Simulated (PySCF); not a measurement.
HAl, triplet, at a GFN2-xTB geometry (such geometries of metal compounds can be far from the true shape) (the spin is typed, not shown lowest); MP2/aug-cc-pVDZ (PySCF).

This input is right and runs as meant.

The PySCF input:
```python
from pyscf import gto, scf, mp

mol = gto.Mole()
mol.atom = '''
    Al   -0.000000   -0.000000   -0.109892
    H     0.000000    0.000000    1.428602
'''
mol.basis = 'aug-cc-pvdz'
mol.charge = 0
mol.spin = 2
mol.verbose = 4
mol.build()

mf = scf.UHF(mol)
mf.kernel()

pt = mp.MP2(mf)
pt.kernel()
print('E(MP2) = %.10f' % pt.e_tot)
```

It converges to -242.45229 Eh.

Edit:
```diff
 mol.atom = '''
-    Al   -0.000000   -0.000000   -0.109892
-    H     0.000000    0.000000    1.428602
+Al   -0.00000000   -0.00000000   -0.10989245
+Hh     0.00000000    0.00000000    1.42860185
 '''
```

**Question.** What does the program do after this edit?

**Answer.** The element symbol of atom 2 was typed as Hh. The program stops before any SCF cycle: `RuntimeError: Unsupported atom symbol HH`.

Edit:
```diff
 mol.charge = 0
-mol.spin = 2
 mol.build()
```

**Question.** Predict the outcome of the edited job.

**Answer.** spin was left out for an open shell. The run ends without an error, but with the wrong result: -242.51087 Eh against -242.45229 Eh for the correct input (-36.76 kcal/mol). Signs: electrons (alpha, beta) 7, 7 in place of 8, 6; <S^2> 0.00 in place of 2.01; MP2 correlation energy -0.0597 Eh in place of -0.0413 Eh.

Edit:
```diff
 mol.atom = '''
-    Al   -0.000000   -0.000000   -0.109892
-    H     0.000000    0.000000    1.428602
+Al   -0.00000000   -0.00000000   -0.20766663
+H     0.00000000    0.00000000    2.69966624
 '''
```

**Question.** What does the program do after this edit?

**Answer.** Coordinates in bohr were typed where the program reads ångström. The run ends without an error, but with the wrong result: -242.41026 Eh against -242.45229 Eh for the correct input (26.38 kcal/mol). Signs: nuclear repulsion 2.37 Eh in place of 4.47 Eh; <S^2> 2.03 in place of 2.01; MP2 correlation energy -0.0368 Eh in place of -0.0413 Eh.

Edit:
```diff
 mol.atom = '''
-    Al   -0.000000   -0.000000   -0.109892
-    H     0.000000    0.000000    1.428602
+Al   -0.00000000   -0.00000000   -0.10989245
+H     0.00000000    0.00000000
 '''
```

**Question.** What does the program do after this edit?

**Answer.** The z coordinate of atom 2 was lost. The program stops before any SCF cycle: `ValueError: Coordinates error in H     0.00000000    0.00000000`.
